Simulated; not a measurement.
Q: Method: scalar-relativistic Kohn-Sham, PBE, spin-polarised, spherical densities, finite nucleus; open shells are filled with parallel spins first (spin-orbit coupling, left out, can overturn this in heavy ions); Fermi nuclear charge, rms radius of each element as measured or else 0.836 A^(1/3) + 0.57 fm; computed with a radial shooting solver on a logarithmic mesh with Libxc functionals. Response by self-consistent Sternheimer equations with the Hartree and adiabatic LDA kernel, the relativistic mass of each level held fixed and spin-orbit coupling left out. For heavy and open-shell atoms this level of theory can miss by tens of per cent. Rank Os3+, Cr, Sm3+, Rn+, Ge, Zn3+, Ag (NIST ground configurations) by static dipole polarisability, largest first.

A: Cr 70.15, Ag 48.43, Ge 45.60, Rn+ 22.65, Os3+ 7.100, Sm3+ 6.372, Zn3+ 1.605 bohr^3.

Time and hardware: 7 timed runs behind this needed 0.72 to 2.3 s of wall time each (median 1.4 s), on one thread (processor not recorded).
